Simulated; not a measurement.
Isolated molecules relaxed with PBE0-D4/def2-TZVP; ΔE leaves out vibrations. CBS: MP2 limit from def2 TZ/QZ plus the TZ coupled-cluster correction, frozen cores. Functionals use def2-TZVPP. HSE06 is defined as in plane-wave codes. For Ge outer-core shells are correlated without core-valence functions, which leaves a few kJ/mol of doubt a bond. Scalar relativity is left out up to krypton. One conformer a species, not always the lowest.

Consider the redistribution: `[OH][Ge]([Cl])([Cl])[Cl]` + `CNB[SiH3]` → `[SiH3][Ge]([Cl])([Cl])[Cl]` + `CNBO`.

```json
{"level": "LDA (SPW92)", "ΔE (kJ/mol)": "-126.3", "difference from CCSD(T)/CBS": "-7.8"}
{"level": "B97M-V", "ΔE (kJ/mol)": "-114.5", "difference from CCSD(T)/CBS": "4.0"}
{"level": "PBE0-D4", "ΔE (kJ/mol)": "-123.4", "difference from CCSD(T)/CBS": "-4.9"}
{"level": "r2SCAN0-D4", "ΔE (kJ/mol)": "-123.1", "difference from CCSD(T)/CBS": "-4.6"}
{"level": "HSE06-D4", "ΔE (kJ/mol)": "-123.7", "difference from CCSD(T)/CBS": "-5.2"}
{"level": "BHLYP-D4", "ΔE (kJ/mol)": "-129.5", "difference from CCSD(T)/CBS": "-11.0"}
{"level": "B2PLYP", "ΔE (kJ/mol)": "-120.7", "difference from CCSD(T)/CBS": "-2.2"}
{"level": "revPBE", "ΔE (kJ/mol)": "-119.2", "difference from CCSD(T)/CBS": "-0.7"}
{"level": "BLYP", "ΔE (kJ/mol)": "-124.8", "difference from CCSD(T)/CBS": "-6.3"}
{"level": "r2SCAN", "ΔE (kJ/mol)": "-119.9", "difference from CCSD(T)/CBS": "-1.4"}
{"level": "BHLYP", "ΔE (kJ/mol)": "-126.8", "difference from CCSD(T)/CBS": "-8.3"}
{"level": "CAM-B3LYP", "ΔE (kJ/mol)": "-123.7", "difference from CCSD(T)/CBS": "-5.2"}
{"level": "CCSD(T)/def2-SVP", "ΔE (kJ/mol)": "-115.8", "difference from CCSD(T)/CBS": "2.7"}
{"level": "SCS-MP2/def2-TZVPP", "ΔE (kJ/mol)": "-113.4", "difference from CCSD(T)/CBS": "5.1"}
{"level": "CCSD(T)/def2-TZVPP", "ΔE (kJ/mol)": "-112.1", "difference from CCSD(T)/CBS": "6.4"}
{"level": "CCSD/CBS(def2)", "ΔE (kJ/mol)": "-120.9", "difference from CCSD(T)/CBS": "-2.4"}
{"level": "CCSD(T)/CBS", "ΔE (kJ/mol)": "-118.5", "difference from CCSD(T)/CBS": "0"}
```

Largest T1 diagnostic among the species: 0.014.

Leaving LDA and LC-ωPBE aside and taking each functional with its dispersion term where it has one, the values spread over 15.0 kJ/mol, from BHLYP-D4 to B97M-V. LDA lies −5.1 kJ/mol from PBE without D4. In def2-TZVPP, CCSD(T) changes the Hartree–Fock value by +11.7 kJ/mol (the triples alone add +2.4 kJ/mol) and MP2 changes it by +8.3 kJ/mol.

CCSD(T)/CBS has its own doubt, a few kJ/mol and more with outer-core shells, so smaller differences from it don't rank the levels.

Wall times of runs on species here (6 to 12 atoms): LC-wPBE/def2-TZVPP single point (3 runs), 1.1 to 4 s each on 2 to 4 threads; BHLYP-D4/def2-TZVPP single point (4 runs), 1 to 6 s each on 2 to 4 threads; HSE06-D4/def2-TZVPP single point, 6 s on 4 threads; r2SCAN0-D4/def2-TZVPP single point (4 runs), 1.6 to 9.5 s each on 2 to 4 threads; PBE0-D4/def2-TZVP relaxation (4 runs), 7.5 to 38 s each on 2 to 4 threads; CCSD(T)/def2-TZVPP single point (4 runs), 25 s to 9.9 min each on 2 to 4 threads. They ran on AMD EPYC 9B45 or Arm Neoverse V1 (where recorded). Some hosts were shared, so the times are rough. The program was a development build.
